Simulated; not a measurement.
Relaxation of [BH3(SiH3)]− (start shape: tetrahedral). Method: PBE-D3(BJ)/def2-TZVPD, restricted as run.

Input:
```yaml
crystal:
  periodic: [false, false, false]
  atoms:
    - { symbol: B, position_ang: [0.4945, 0.8565, 0.3497] }
    - { symbol: H, position_ang: [0.4945, 0.8565, 1.5447] }
    - { symbol: H, position_ang: [1.6212, 0.8565, -0.0487] }
    - { symbol: H, position_ang: [-0.0688, 1.8322, -0.0487] }
    - { symbol: Si, position_ang: [-0.4607, -0.7979, -0.3258] }
    - { symbol: H, position_ang: [0.1119, -1.2013, -1.6295] }
    - { symbol: H, position_ang: [-0.2908, -1.8989, 0.6487] }
    - { symbol: H, position_ang: [-1.9018, -0.5038, -0.4904] }
basis:
  gaussian: { orbitals: def2-TZVPD }
hamiltonian:
  xc: pbe
  dispersion: d3bj
total_charge: -1
magnetization:
  spin_polarized: false
relax:
  f_tol: 0.004
  max_steps: 150
  escape_saddle: false
```

Output:

```
[...]
integrals: 0.04 GiB planned
746 factors; their error is unknown
mean field: 0.38 GiB planned
mean field evaluation 1: about -8642.6703 eV, gradient 3.5e1 eV
mean field evaluation 2: about -8633.9369 eV, gradient 5.5e1 eV
mean field evaluation 4: about -8646.8935 eV, gradient 2.7e0 eV
mean field evaluation 8: about -8646.9134 eV, gradient 2.3e-2 eV
mean field evaluation 16: about -8646.9026 eV, gradient 4.9e-6 eV
mean field -8646.90257505 eV, -317.7678085518 hartree, gradient 4.9e-6 eV, S^2 0.000000; 0 other end points of the search recorded, 0 dependent functions left out
the calculation of the forces begins
reference -8646.90264124 eV, -317.7678109846 hartree; 13, 13 occupied and 121, 121 virtual orbitals, 746 factors
relax step   1: F+E_penalty+E_count = -8647.01816361 eV  Δ(F+E_penalty+E_count) = +0.000e0 eV  max|allowed force component| = 1.620e0 eV/Å  Δτ_max = 0.0000 Å  (25 SCF iters, accepted)
these checks for a lower state are left out or cut short: starts, cluster_reference, orbital_swaps, neighbouring_geometries, increment
integrals: 0.04 GiB planned
746 factors; their error is unknown
mean field: 0.37 GiB planned
mean field -8647.16381873 eV, -317.7774090801 hartree, gradient 7.1e-6 eV, S^2 0.000000; 0 other end points of the search recorded, 0 dependent functions left out
the calculation of the forces begins
reference -8647.16388316 eV, -317.7774114481 hartree; 13, 13 occupied and 121, 121 virtual orbitals, 746 factors
relax step   2: F+E_penalty+E_count = -8647.27726394 eV  Δ(F+E_penalty+E_count) = -2.591e-1 eV  max|allowed force component| = 2.129e-1 eV/Å  Δτ_max = 0.1548 Å  (27 SCF iters, accepted)
these checks for a lower state are left out or cut short: starts, cluster_reference, orbital_swaps, neighbouring_geometries, increment
integrals: 0.04 GiB planned
746 factors; their error is unknown
mean field: 0.37 GiB planned
mean field -8647.17408629 eV, -317.7777864061 hartree, gradient 2.3e-5 eV, S^2 0.000000; 0 other end points of the search recorded, 0 dependent functions left out
the calculation of the forces begins
reference -8647.17415150 eV, -317.7777888025 hartree; 13, 13 occupied and 121, 121 virtual orbitals, 746 factors
relax step   3: F+E_penalty+E_count = -8647.28801990 eV  Δ(F+E_penalty+E_count) = -1.076e-2 eV  max|allowed force component| = 9.371e-2 eV/Å  Δτ_max = 0.0350 Å  (28 SCF iters, accepted)
these checks for a lower state are left out or cut short: starts, cluster_reference, orbital_swaps, neighbouring_geometries, increment
integrals: 0.04 GiB planned
746 factors; their error is unknown
mean field: 0.37 GiB planned
mean field evaluation 32: about -8647.0687 eV, gradient 5.3e0 eV
mean field -8647.19440772 eV, -317.7785332050 hartree, gradient 6.3e-6 eV, S^2 0.000000; 0 other end points of the search recorded, 0 dependent functions left out
the calculation of the forces begins
reference -8647.19447331 eV, -317.7785356151 hartree; 13, 13 occupied and 121, 121 virtual orbitals, 746 factors
relax step   4: F+E_penalty+E_count = -8647.30848585 eV  Δ(F+E_penalty+E_count) = -2.047e-2 eV  max|allowed force component| = 6.710e-2 eV/Å  Δτ_max = 0.1654 Å  (26 SCF iters, accepted)
these checks for a lower state are left out or cut short: starts, cluster_reference, orbital_swaps, neighbouring_geometries, increment
integrals: 0.04 GiB planned
746 factors; their error is unknown
mean field: 0.38 GiB planned
mean field -8647.18222819 eV, -317.7780856153 hartree, gradient 9.2e-6 eV, S^2 0.000000; 0 other end points of the search recorded, 0 dependent functions left out
the calculation of the forces begins
reference -8647.18229411 eV, -317.7780880379 hartree; 13, 13 occupied and 121, 121 virtual orbitals, 746 factors
relax step   5: F+E_penalty+E_count = -8647.29687335 eV  Δ(F+E_penalty+E_count) = +1.161e-2 eV  max|allowed force component| = 3.787e-1 eV/Å  Δτ_max = 0.1952 Å  (26 SCF iters, rejected (line search))
these checks for a lower state are left out or cut short: starts, cluster_reference, orbital_swaps, neighbouring_geometries, increment
integrals: 0.04 GiB planned
746 factors; their error is unknown
mean field: 0.37 GiB planned
mean field -8647.19939740 eV, -317.7787165721 hartree, gradient 2.5e-5 eV, S^2 0.000000; 0 other end points of the search recorded, 0 dependent functions left out
the calculation of the forces begins
reference -8647.19946307 eV, -317.7787189856 hartree; 13, 13 occupied and 121, 121 virtual orbitals, 746 factors
relax step   6: F+E_penalty+E_count = -8647.31353683 eV  Δ(F+E_penalty+E_count) = -5.051e-3 eV  max|allowed force component| = 1.383e-2 eV/Å  Δτ_max = 0.0820 Å  (26 SCF iters, accepted)
these checks for a lower state are left out or cut short: starts, cluster_reference, orbital_swaps, neighbouring_geometries, increment
integrals: 0.04 GiB planned
746 factors; their error is unknown
mean field: 0.37 GiB planned
mean field -8647.19995861 eV, -317.7787371964 hartree, gradient 2.4e-5 eV, S^2 0.000000; 0 other end points of the search recorded, 0 dependent functions left out
the calculation of the forces begins
reference -8647.20002434 eV, -317.7787396119 hartree; 13, 13 occupied and 121, 121 virtual orbitals, 746 factors
relax step   7: F+E_penalty+E_count = -8647.31413923 eV  Δ(F+E_penalty+E_count) = -6.024e-4 eV  max|allowed force component| = 3.794e-2 eV/Å  Δτ_max = 0.0560 Å  (27 SCF iters, accepted)
these checks for a lower state are left out or cut short: starts, cluster_reference, orbital_swaps, neighbouring_geometries, increment
integrals: 0.04 GiB planned
746 factors; their error is unknown
mean field: 0.37 GiB planned
mean field evaluation 64: about -8647.2002 eV, gradient 8.0e-4 eV
mean field -8647.20022711 eV, -317.7787470635 hartree, gradient 2.4e-5 eV, S^2 0.000000; 0 other end points of the search recorded, 0 dependent functions left out
the calculation of the forces begins
reference -8647.20029280 eV, -317.7787494774 hartree; 13, 13 occupied and 121, 121 virtual orbitals, 746 factors
relax step   8: F+E_penalty+E_count = -8647.31432925 eV  Δ(F+E_penalty+E_count) = -1.900e-4 eV  max|allowed force component| = 6.217e-3 eV/Å  Δτ_max = 0.0063 Å  (29 SCF iters, accepted)
these checks for a lower state are left out or cut short: starts, cluster_reference, orbital_swaps, neighbouring_geometries, increment
integrals: 0.04 GiB planned
746 factors; their error is unknown
mean field: 0.38 GiB planned
mean field -8647.20022294 eV, -317.7787469101 hartree, gradient 1.9e-5 eV, S^2 0.000000; 0 other end points of the search recorded, 0 dependent functions left out
the calculation of the forces begins
reference -8647.20028864 eV, -317.7787493245 hartree; 13, 13 occupied and 121, 121 virtual orbitals, 746 factors
relax step   9: F+E_penalty+E_count = -8647.31434616 eV  Δ(F+E_penalty+E_count) = -1.692e-5 eV  max|allowed force component| = 1.774e-4 eV/Å  Δτ_max = 0.0018 Å  (21 SCF iters, accepted)
integrals: 0.04 GiB planned
746 factors; their error is unknown
mean field: 0.38 GiB planned
mean field -8647.20022294 eV, -317.7787469101 hartree, gradient 1.8e-5 eV, S^2 0.000000; 1 other end points of the search recorded, 0 dependent functions left out
the calculation of the forces begins
reference -8647.20028864 eV, -317.7787493245 hartree; 13, 13 occupied and 121, 121 virtual orbitals, 746 factors
Total energy: -8647.31441187 eV, -317.7829432758 hartree
Atom 0 at     0.531513     0.920594     0.375823 Å, force    -0.000055    -0.000161    -0.000014 eV/Å
Atom 1 at     0.221311     1.081115     1.558059 Å, force     0.000055    -0.000090     0.000061 eV/Å
Atom 2 at     1.744177     0.732217     0.259062 Å, force     0.000013     0.000010    -0.000153 eV/Å
Atom 3 at     0.164930     1.876608    -0.310712 Å, force    -0.000134    -0.000054     0.000054 eV/Å
Atom 4 at    -0.417710    -0.723528    -0.295360 Å, force     0.000039     0.000030     0.000003 eV/Å
Atom 5 at    -0.183714    -1.122380    -1.751721 Å, force     0.000137     0.000015    -0.000051 eV/Å
Atom 6 at    -0.115591    -2.044526     0.410702 Å, force     0.000025     0.000105     0.000177 eV/Å
Atom 7 at    -1.944916    -0.720299    -0.245854 Å, force    -0.000080     0.000145    -0.000078 eV/Å
Dipole moment:    -0.250405    -0.433719    -0.177057 e Å
```

Vibrations at the relaxed geometry, end of the output:

```
Total energy: -8647.31441226 eV, -317.7829432902 hartree
Atom 0 at     0.531513     0.920594     0.375823 Å, force    -0.000047    -0.000186    -0.000010 eV/Å
Atom 1 at     0.221311     1.081115     1.558059 Å, force     0.000051    -0.000062     0.000080 eV/Å
Atom 2 at     1.744177     0.732217     0.259062 Å, force     0.000005    -0.000003    -0.000160 eV/Å
Atom 3 at     0.164930     1.876608    -0.310712 Å, force    -0.000143    -0.000061     0.000047 eV/Å
Atom 4 at    -0.417710    -0.723528    -0.295360 Å, force     0.000035     0.000044     0.000002 eV/Å
Atom 5 at    -0.183714    -1.122380    -1.751721 Å, force     0.000141     0.000021    -0.000053 eV/Å
Atom 6 at    -0.115591    -2.044526     0.410702 Å, force     0.000031     0.000102     0.000173 eV/Å
Atom 7 at    -1.944916    -0.720299    -0.245854 Å, force    -0.000072     0.000146    -0.000077 eV/Å
Dipole moment:    -0.250406    -0.433722    -0.177061 e Å
Vibrations: 188.81 363.16 363.24 555.03 726.81 726.82 883.16 924.04 924.05 980.89 1096.75 1096.78 1975.68 1975.72 1998.33 2294.69 2331.81 2331.85 cm⁻¹, zero-point energy 1.347560 eV
```

Outcome: the intended bonds are there, in a shape that is tetrahedral; minimum. Bonds are judged by distance (1.2 times the sum of covalent radii, 1.32 for bridging hydrogen, 1.5 where pieces are held stiffly; atoms across a flat four-ring of two O, N, S or halogen bridges, and doubly bridged s-block atoms, are not joined).
